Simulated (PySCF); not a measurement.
C₃H₄N₂, charge +1, doublet (typed; the unrestricted solution is spin-contaminated), at a GFN2-xTB geometry (a state made from the parent by changing its charge; the spin is typed, not shown lowest); MP2/STO-3G run with PySCF.

A correct input:

Input for PySCF:
```python
from pyscf import gto, scf, mp

mol = gto.M(
    atom='''
C 
C  1 1.420608
N  2 1.343700 1 105.928595
C  3 1.360657 2 107.709384 1 5.188651
N  4 1.314727 3 109.148601 2 -6.205143
H  1 1.076228 5 123.715644 4 -174.489190
H  2 1.076262 3 124.425647 4 175.821659
H  3 1.015738 2 125.894674 7 -11.005535
H  4 1.076650 5 125.212636 1 -175.133053
''',
    basis='sto-3g',
    charge=1,
    spin=1,
    verbose=5,
)

mf = scf.UHF(mol)
mf.kernel()

pt = mp.MP2(mf)
pt.kernel()
print('E(MP2) = %.10f' % pt.e_tot)
```

It converges to -222.01182 Eh.

Edit:
```diff
 mf = scf.UHF(mol)
+mf.max_cycle = 3
 mf.kernel()
```

Question: Predict the outcome of the edited job.

Answer: max_cycle is too small for the SCF. The run doesn't converge: `SCF not converged.`.

Edit:
```diff
 H  3 1.015738 2 125.894674 7 -11.005535
-H  4 1.076650 5 125.212636 1 -175.133053
+H  4 1.076650 5 2.185373 1 -175.133053
 ''',
```

Question: What happens when this is run?

Answer: The angle in row 9 of the Z-matrix is in radians. The run ends without an error, but with the wrong result: -215.61464 Eh against -222.01182 Eh for the correct input (6.40 Eh). Signs: nuclear repulsion 179.75 Eh in place of 164.31 Eh; <S^2> 0.80 in place of 0.95; MP2 correlation energy -0.2250 Eh in place of -0.2485 Eh.

Edit:
```diff
 H  3 1.015738 2 125.894674 7 -11.005535
-H  4 1.076650 5 125.212636 1 -175.133053
+H  4 1.076650 4 125.212636 1 -175.133053
 ''',
```

Question: What happens when this is run?

Answer: Row 9 names one atom for both the bond and the angle. The program stops before any SCF cycle: `numpy.linalg.LinAlgError: A singular matrix detected: slice(s) [0] are singular.`.
